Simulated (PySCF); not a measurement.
## Structure elucidation problem

Molecular formula: C₂H₁₀O₃Si₂. Simulated spectra:

¹H NMR (400 MHz, computed): δ 5.36 (s, 2H), 4.93 (s, 2H), 4.89 (s, 3H), 3.86 (s, 3H).

¹³C{¹H} NMR (computed): δ 84.2 (CH2), 50.4 (CH3).

A single conformation, fast rotation and ring inversion assumed for equivalent nuclei, relativity neglected, isolated molecule. Shielding tensors at PBE0/pcSseg-1 (GIAO); geometry: GFN2-xTB; PySCF 2.14.

δ = σ(ref) − σ, references computed at the same level: TMS for ¹H (31.72 ppm) and ¹³C (186.93 ppm).

Problem. What is the structure?

Solution. 
- The formula gives 0 degrees of unsaturation.
- 2 carbon signals for 2 carbons: no two carbons are equivalent.
- Carbon types of the structure: 1 × CH2, 1 × CH3, leaving 5 H on heteroatoms.
- δC 84.2: sp3 carbon bearing two oxygens; 2 electronegative neighbours deshield it.
- δC 50.4: methyl carbon bonded to O; deshielded by the electronegative neighbour.
- δH 5.36: hydrogen on an sp3 carbon bearing two oxygens; its carbon carries O, hence the downfield position.
- δH 4.93: hydrogen on a silicon bonded to 2 O.
- δH 4.89: hydrogen on a silicon bonded to O.
- δH 3.86: hydrogen on a methyl carbon bonded to O; its carbon carries O, an electronegative neighbour.

These data were computed for SMILES CO[SiH2]OCO[SiH3].

The data come from this structure; uniqueness wasn't tested.

Shifts are as computed. Against solution values, carbons near 30 ppm lie about +3 ppm off and those near 130 ppm about +5 ppm. Of 1211 compounds with measured shifts, 218 miss one by over three times the rms of a fit or turn the order of signals round; such compounds aren't used in these exercises. Multiplicities follow the n + 1 count of equivalent neighbours, as no J values were calculated; m marks all less simple cases, F and P coupling included.

The PBE0/pcSseg-1 NMR shielding run behind this (17 atoms in its input) took 63 s (wall time) on one thread of AMD EPYC, with a peak memory of 0.83 GiB. The host was shared with other jobs.
